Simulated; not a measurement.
The numbers below are computed, except where a source is named.
Re+, 74 electrons, occupied as [Xe] 4f14 5d5 6s1. Level of theory: scalar-relativistic Kohn-Sham, PBEsol, spin-polarised, spherical densities, point nucleus; open shells are filled with parallel spins first (spin-orbit coupling, left out, can overturn this in heavy ions) (a radial shooting solver on a logarithmic mesh with Libxc functionals).

Local quantities along the radius. ELF = 1/(1 + alpha^2) is the electron localisation function; alpha = (tau - tau_W)/tau_unif compares the Pauli kinetic energy density with that of the uniform gas (summed over spins); s = |grad rho|/(2 (3 pi^2)^(1/3) rho^(4/3)) is the reduced gradient; r v_xc is r times the local exchange-correlation potential of spin up (hartree bohr); -r V(r) is the screened charge that the Kohn-Sham potential of spin up presents (atomic units). tau is taken from the large components.

| r (bohr) | ELF | alpha | s | r v_xc | -r V(r) |
|---|---|---|---|---|---|
| 0.0009077 | 0.999 | 0.02271 | 0.9395 | -0.1096 | 74.61 |
| 0.00122 | 0.999 | 0.02413 | 0.8081 | -0.1281 | 74.46 |
| 0.001654 | 0.999 | 0.02657 | 0.7111 | -0.1540 | 74.25 |
| 0.002242 | 0.999 | 0.03056 | 0.6448 | -0.1876 | 73.97 |
| 0.003014 | 0.999 | 0.03696 | 0.6052 | -0.2281 | 73.60 |
| 0.004084 | 0.998 | 0.04821 | 0.5871 | -0.2774 | 73.10 |
| 0.005535 | 0.995 | 0.06885 | 0.5911 | -0.3332 | 72.43 |
| 0.007442 | 0.988 | 0.1087 | 0.6164 | -0.3902 | 71.58 |
| 0.01009 | 0.962 | 0.1990 | 0.6633 | -0.4453 | 70.44 |
| 0.01367 | 0.852 | 0.4171 | 0.7166 | -0.4891 | 68.97 |
| 0.01853 | 0.552 | 0.9010 | 0.7095 | -0.5180 | 67.11 |
| 0.02491 | 0.336 | 1.404 | 0.5327 | -0.5498 | 64.83 |
| 0.03376 | 0.443 | 1.121 | 0.3095 | -0.6473 | 61.98 |
| 0.04575 | 0.694 | 0.6636 | 0.3046 | -0.7916 | 58.52 |
| 0.06151 | 0.717 | 0.6279 | 0.4252 | -0.8844 | 54.48 |
| 0.08336 | 0.441 | 1.126 | 0.4691 | -0.8990 | 49.65 |
| 0.113 | 0.397 | 1.234 | 0.2464 | -0.9812 | 44.20 |
| 0.1519 | 0.687 | 0.6750 | 0.2676 | -1.176 | 38.44 |
| 0.2059 | 0.610 | 0.7988 | 0.4890 | -1.195 | 32.19 |
| 0.279 | 0.268 | 1.653 | 0.3346 | -1.104 | 25.80 |
| 0.3751 | 0.614 | 0.7929 | 0.1815 | -1.354 | 19.82 |
| 0.5084 | 0.684 | 0.6797 | 0.4151 | -1.437 | 14.24 |
| 0.689 | 0.397 | 1.232 | 0.5851 | -1.248 | 9.884 |
| 0.9263 | 0.413 | 1.191 | 0.4777 | -1.196 | 6.844 |
| 1.255 | 0.619 | 0.7845 | 0.5914 | -1.224 | 4.667 |
| 1.701 | 0.521 | 0.9594 | 0.8296 | -1.135 | 3.241 |
| 2.287 | 0.446 | 1.115 | 1.022 | -1.010 | 2.430 |
| 3.1 | 0.408 | 1.204 | 1.559 | -0.8081 | 1.917 |
| 4.201 | 0.216 | 1.902 | 3.185 | -0.5107 | 1.527 |
| 5.649 | 0.036 | 5.146 | 8.225 | -0.3832 | 1.385 |
| 7.656 | 0.001 | 30.67 | 31.76 | -0.1714 | 1.171 |

On this mesh the ELF has minima near r = 0.025, 0.097, 0.28, 0.80 bohr, which separate the shells, and maxima near 0.053 (0.74), 0.18 (0.72), 0.44 (0.71), 1.3 (0.62).

Time and hardware: the run behind this took 0.31 s (wall time) on one thread of AMD EPYC 7R43. The host was shared, so the time is rough.
